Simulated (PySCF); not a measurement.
A series of substituents X on one scaffold: acetyl-X. Gas-phase values, no solvent. One relaxed conformer stands for each flexible species; it need not be the lowest. Strings in code marks are SMILES.

Level of theory: PBE-D3(BJ)/def2-TZVP // B3LYP-D3(BJ)/def2-TZVP in PySCF 2.14.0. Excitations are Tamm–Dancoff values on a coarser integration grid. The basis has no diffuse functions, so Rydberg states are missing or too high.

A: X = ethynyl
B: X = silyl (`[SiH3]C(C)=O`)
C: X = methylamino
D: X = mercapto (`CC(=O)S` (O–C–S–H torsion 0°))
E: X = siloxy (`CC(=O)O[SiH3]` (O–C–O–Si torsion 0°))
F: X = selanyl (`CC(=O)[SeH]` (O–C–Se–H torsion 180°))

### Question
Pick the species with the lowest HOMO.

### Answer
E (-6.58 eV); next is D (-6.23 eV).
